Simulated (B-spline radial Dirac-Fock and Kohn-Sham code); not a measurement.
Method: configuration-average Dirac-Fock orbitals. Computed with an atomic code on a B-spline grid.

**Question.** This computed X-ray form factor belongs to an atom or ion in its tabulated ground configuration. Which?

```tsv
sin θ/λ (Å⁻¹)	f₀
0.05	40.752
0.15	38.872
0.6	23.326
0.8	19.154
0.9	17.647
1.6	9.995
2.5	5.703
3	4.862
5	2.516
```

**Answer.** Sn⁹⁺, with 41 electrons in [Kr] 4d5. f₀ tends to the number of electrons as s goes to zero, which the first rows give only roughly, and the rate of fall reflects the nuclear charge, 50.

**Question.** This computed X-ray form factor belongs to an atom or ion in its tabulated ground configuration. Which?

```tsv
sin θ/λ (Å⁻¹)	f₀
0.1	40.890
0.15	40.753
0.25	40.319
0.45	38.862
1	32.080
1.6	23.945
2.5	16.224
3	13.775
5	7.348
```

**Answer.** Es⁵⁸⁺, with 41 electrons in [Kr] 4d5. f₀ tends to the number of electrons as s goes to zero, which the first rows give only roughly, and the rate of fall reflects the nuclear charge, 99.

**Question.** This computed X-ray form factor belongs to an atom or ion in its tabulated ground configuration. Which?

| sin θ/λ (Å⁻¹) | f₀ |
| --- | --- |
| 0.04 | 41.969 |
| 0.05 | 41.951 |
| 0.12 | 41.720 |
| 0.24 | 40.897 |
| 0.31 | 40.187 |
| 0.61 | 35.668 |
| 1.91 | 16.658 |
| 2.4 | 13.658 |
| 3.78 | 7.792 |

**Answer.** Bi⁴¹⁺, with 42 electrons in [Kr] 4d6. f₀ tends to the number of electrons as s goes to zero, which the first rows give only roughly, and the rate of fall reflects the nuclear charge, 83.
